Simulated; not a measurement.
PBE against CCSD(T) for RbCl. Each level is taken at its own relaxed geometries (where no basis is named, def2-TZVP with def2 ECPs; correlated levels with the program's default frozen cores; DFT functionals carry a dispersion term only where D3 is named).

The structure compared is the lowest at CCSD(T) among those that both levels reach and that pass the checks made (modes over 15 cm⁻¹, clear bonding, no singlet with degenerate open orbitals and, where defined, T1 under 0.022 for singlets or 0.03 for open shells and <S²> within 0.1 of the pure value). Its geometry at PBE:

```xyz
2

Rb    -0.8866    -0.7478    -0.8296
Cl     0.8866     0.7478     0.8296
```
Charge 0, spin multiplicity 1.

| quantity | HF/STO-3G | PBE | r2SCAN | B3LYP (VWN5) | PBE0 | CCSD(T) |
|---|---|---|---|---|---|---|
| mean Cl–Rb bond of the singlet (Å) | 2.807 | 2.852 | 2.859 | 2.868 | 2.844 | … |
| highest mode of the singlet (cm⁻¹) | 306 | 223 | 226 | 222 | 227 | … |

Task: Estimate the withheld CCSD(T) values from the levels shown.

Result: 
- mean Cl–Rb bond of the singlet (Å), CCSD(T): 2.865
- highest mode of the singlet (cm⁻¹), CCSD(T): 227

PBE − CCSD(T): mean Cl–Rb bond of the singlet (Å) -0.013; highest mode of the singlet (cm⁻¹) -4.

Singlets are unrestricted at HF/STO-3G, PBE, r2SCAN, B3LYP (VWN5), PBE0, CCSD(T). CCSD(T) started from a stationary point reached with PBE0/def2-TZVP with def2 ECPs. Multiplicity 3 is left out (a mode under 15 cm⁻¹ at CCSD(T)). Multiplicity 5 is left out (unconverged or unlike at the two levels, or too high above the lowest end found). 

CCSD(T) is a level with limits of its own, so these are differences from it and not errors. Differences are taken before rounding.
Spin–orbit coupling is left out, which matters for heavy atoms.
HF/STO-3G: All electrons are treated without relativity.
CCSD(T): Frozen orbitals beyond the core potentials: 5.
Bonds are judged by distance (1.2 times the sum of covalent radii, 1.32 for bridging hydrogen, 1.5 where pieces are held stiffly; atoms across a flat four-ring of two O, N, S or halogen bridges, and doubly bridged s-block atoms, are not joined).
